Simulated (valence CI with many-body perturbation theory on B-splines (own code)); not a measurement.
Hyperfine factors and g values of Ac XXV

Calculated by configuration interaction combined with many-body perturbation theory (CI+MBPT): five valence electrons over a frozen Dirac-Fock core [Kr] 4d10 4f14, radial functions for each j: 11 s, 11 p, 10 d, 8 f, 5 g, 2 h, with the one-electron correlation potential Σ1, the two-electron term Σ2, the three-electron term Σ3, Breit, model QED; selected CI, second order for the rest, scaled by the run's own slope (own B-spline code, finite nucleus).

No measured levels were compared; by estimate levels hold to about 250 cm⁻¹ or 0.2 % of their energy and the worst to 1 %, as in measured heavy ions of charge 2 to 7; those with d or f electrons hold less well. The list stops below the first excitations out of the core.

A/g_I is the dipole constant over the nuclear g factor μ/I (μ in nuclear magnetons, uniformly magnetised nucleus), B/Q the quadrupole constant per barn. Both hold the static response of the core; the bare values leave it out. Large factors of s and p1/2 electrons are usually good to 5 to 10 %; those of open d and f shells near neutrality can be off by tens of per cent, and small factors of p3/2, d and f electrons come from cancelling terms and can be off by a factor of two or in sign, in half-filled shells by more. B is blank for J = 1/2, where it vanishes, and for nearly pure S terms. Energies count from the lowest level.

Levels are named by their leading jj configuration (3d3/2^4 stands for four electrons in 3d with j = 3/2), which in mixed levels can hold well under half, so a name can repeat and another be missing.

```csv
Level,E (eV),g,A/g_I (MHz),A/g_I bare,B/Q (MHz/b),B/Q bare
(5s^2 5p1/2^2 5p3/2) J=3/2,0.00,1.367,23100,20800,48600,45800
(5s^2 5p1/2 5p3/2^2) J=3/2,50.19,1.458,-33500,-33500,7040,6670
(5s^2 5p1/2 5p3/2^2) J=5/2,53.27,1.198,81800,77600,-140,-114
(5s^2 5p1/2 5p3/2^2) J=1/2,57.18,0.663,313000,300000,,
(5s^2 5p1/2^2 5d3/2) J=3/2,93.87,0.794,8410,7990,6300,5320
(5s^2 5p1/2^2 5d5/2) J=5/2,104.83,1.315,71000,67500,-519,-1110
(5s^2 5p3/2^3) J=3/2,107.98,1.306,24700,22600,-56000,-52800
(5s 5p1/2^2 5p3/2^2) J=5/2,112.48,1.374,139000,133000,22900,21400
(5s 5p1/2^2 5p3/2^2) J=1/2,118.62,2.112,918000,878000,,
(5s 5p1/2^2 5p3/2^2) J=3/2,119.62,1.175,-145000,-140000,-12500,-11900
```

Problem. Take the isotope of mass number 227, with I = 3/2, μ = 1.1 μN and Q = 1.74 b. What is the hyperfine structure of (5s^2 5p1/2^2 5d5/2) J=5/2?

Solution. From the table A = 52100 MHz, B = -903 MHz. Shifts from the centre of gravity in MHz: F = 1: -274000, F = 2: -169000, F = 3: -12500, F = 4: 195000.

Timing: the calculation behind this took 2 min of wall time on one thread of Arm Neoverse V1. The host was shared with other jobs, which can slow a run.
